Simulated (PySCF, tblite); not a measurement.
Complex of germylene GeF2 and water

A gas-phase complex of germylene GeF2 and water; neutral, singlet. The structure comes from a short search (6 tight-binding starts) and was relaxed by PBE0-D3(BJ)/def2-SVPD; another way of binding may lie lower. Frequencies by PBE0-D3(BJ)/def2-SVPD show no clear imaginary mode.

Parts: 1 = germylene GeF2 ([F][Ge][F]), atoms 1–3; 2 = water (O), atoms 4–6.

Coordinates in Å:
```
F1     -0.396   -1.452   -1.272
Ge2     0.671   -0.573   -0.114
F3     -0.650    0.061    0.930
O4      0.283   -2.423    1.075
H5     -0.239   -2.900    0.411
H6     -0.361   -2.085    1.715
```

| contact | kind (by geometry) | distance (Å) | angle (°) |
| --- | --- | --- | --- |
| Ge2···O4 | partial bond | 2.233 | - |

Interaction energies are complex less parts, with the parts frozen as they stand in it; counterpoise-corrected, in kcal/mol (PySCF).

How strongly do the parts interact, level by level?


```
                  level  interaction  superposition error removed
wB97M-D3(BJ)/def2-TZVPD       -15.13                        -0.33
 PBE0-D3(BJ)/def2-TZVPD       -16.21                        -0.35
     RI-MP2/aug-cc-pVTZ       -14.30                        -3.38
```

What holds them together? Decompose the wB97M-D3(BJ)/def2-TZVPD energy: frozen parts, their antisymmetrised product, then relaxation.

electrostatic -49.2, Pauli repulsion +59.8, orbital relaxation -24.6, dispersion correction -1.5 kcal/mol, which sum to the value before the counterpoise correction; the Pauli term holds the exchange-correlation of the frozen density too. Of the attraction, 65 % is electrostatic, 33 % is orbital relaxation, 2 % is dispersion correction.

The parts were also relaxed and run alone, at the levels used for the complex: shieldings by PBE0/pcSseg-2; core levels by delta-SCF with SCAN, pcX-2 on the ionised atom and pcseg-1 elsewhere, spin-free X2C.

Values alone: shielding of Ge2 (ppm): 1381.5; shielding of O4 (ppm): 328.9; F1 1s core level (eV): 691.65; F3 1s core level (eV): 691.65; O4 1s core level (eV): 539.76.

What does binding change?


```json
{"property": "shielding of Ge2 (ppm)", "alone": "1381.5", "in the complex": "1523.3", "change": "+141.8"}
{"property": "shielding of O4 (ppm)", "alone": "328.9", "in the complex": "234.9", "change": "-94.0"}
{"property": "F1 1s core level (eV)", "alone": "691.65", "in the complex": "690.88", "change": "-0.77"}
{"property": "F3 1s core level (eV)", "alone": "691.65", "in the complex": "690.89", "change": "-0.76"}
{"property": "O4 1s core level (eV)", "alone": "539.76", "in the complex": "541.10", "change": "+1.35"}
```

What are the binding energy from relaxed parts (wB97M-D3(BJ)/def2-TZVPD), and ΔH and ΔG of association at 298.15 K and 1 atm?

-13.71 kcal/mol, -11.22 with zero-point energy; ΔH -12.0 and ΔG -2.5 kcal/mol, from harmonic vibrations by PBE0-D3(BJ)/def2-SVPD with low modes damped.

Shieldings and excitations lack spin-orbit coupling, which matters at and next to atoms heavier than Zn.

The 6 runs behind this took 5.1 min in all, one thread each of Intel Xeon 6975P-C on a shared host, launched as `OMP_NUM_THREADS=1 python cluster_run.py task.json out`.
